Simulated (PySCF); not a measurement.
Frontier orbitals and the lowest excitations

C₇H₁₃P.
Z-matrix (Å and degrees, PBE0-D3(BJ)/def2-SVP geometry), rows numbered from 1:
```
C 
C   1  1.3365
P   2  1.8215  1  126.66
C   3  1.8636  2  100.87  1   113.28
C   4  1.5290  3  112.94  2  -172.01
C   5  1.5317  4  103.40  3  -164.10
C   6  1.5450  5  105.43  4    31.86
C   4  1.5321  3  112.82  2    72.45
H   1  1.0952  2  121.80  3    -4.78
H   1  1.0947  2  121.44  3   174.68
H   2  1.0982  1  118.66  3  -174.55
H   3  1.4295  2   96.86  1    13.67
H   4  1.1039  3  109.43  2   -49.81
H   5  1.1046  4  109.16  3   -46.49
H   5  1.1009  4  113.31  3    72.92
H   6  1.1015  5  109.48  4   -86.59
H   6  1.1003  5  112.35  4   155.19
H   7  1.1003  6  112.00  5   112.18
H   7  1.1005  6  110.73  5  -129.34
H   8  1.1042  4  108.92  3    40.62
H   8  1.1002  4  112.81  3   -77.94
```

Computed, not measured: TDDFT wB97X-D/def2-SVPD, vertical, gas phase, core orbitals frozen in the response (PySCF 2.14.0, density-fitted response routines).

Kohn–Sham orbitals with the atoms that hold most of them (Löwdin shares over 4%, at most four atoms; ? is withheld):

```
orbital  ε (eV)                            atoms
 HOMO-3  -10.95    P3 19%, C4 19%, C8 11%, C2 9%
 HOMO-2  -10.82  C7 19%, C6 17%, H16 10%, C8 10%
 HOMO-1  -10.04    C2 28%, C1 23%, P3 17%, C4 9%
   HOMO       ?                                ?
   LUMO    1.52                                ?
 LUMO+1    2.30     P3 13%, H12 8%, C6 7%, C7 7%
 LUMO+2    2.61   C1 21%, C2 13%, P3 12%, H10 6%
```

Task: Which atoms hold the HOMO, and with what shares?

Result: P3 (bonded to 2 C and H) 49%; C2 (bonded to C, P and H) 14%; C1 (bonded to C and 2 H) 14%; C4 (bonded to 2 C, P and H) 11%. By element: phosphorus 49%, carbon 39% or more.

Task: Which atoms hold the LUMO, and with what shares?

Result: C1 (bonded to C and 2 H) 32%; C2 (bonded to C, P and H) 30%; P3 (bonded to 2 C and H) 12%; H10 (bonded to C) 5%. By element: carbon 62% or more, phosphorus 12%, hydrogen 5% or more.

Task: What is the HOMO energy, and the HOMO–LUMO gap?

Result: ε(HOMO) = -8.34 eV; the gap is 9.87 eV (0.3625 hartree).

Task: How does S1 compare with the orbital gap of 9.87 eV?

Result: S1 is at 5.67 eV (f = 0.246), 4.19 eV below the gap, made of HOMO→LUMO (93%). Without the coupling terms of the response equations the lowest excitation would equal the gap.

Next come S2 at 6.46 eV (f 0.039), HOMO→LUMO+1 (52%), HOMO→LUMO+3 (24%); S3 at 6.66 eV (f 0.015), HOMO→LUMO+2 (64%), HOMO→LUMO+6 (13%); S4 at 7.18 eV (f 0.181), HOMO-1→LUMO (56%), HOMO-4→LUMO (12%); S5 at 7.21 eV (f 0.017), HOMO→LUMO+4 (30%), HOMO→LUMO+5 (18%), HOMO→LUMO+1 (10%).

Löwdin shares depend on the basis, the more so with diffuse functions.

One conformer stands for the species.

Run time: the TDDFT wB97X-D/def2-SVPD run behind this (21 atoms in its input) needed 2.3 min of wall time on one thread of Intel Xeon 6975P-C, with a peak memory of 1.3 GiB. The host was shared with other jobs, which can slow a run.
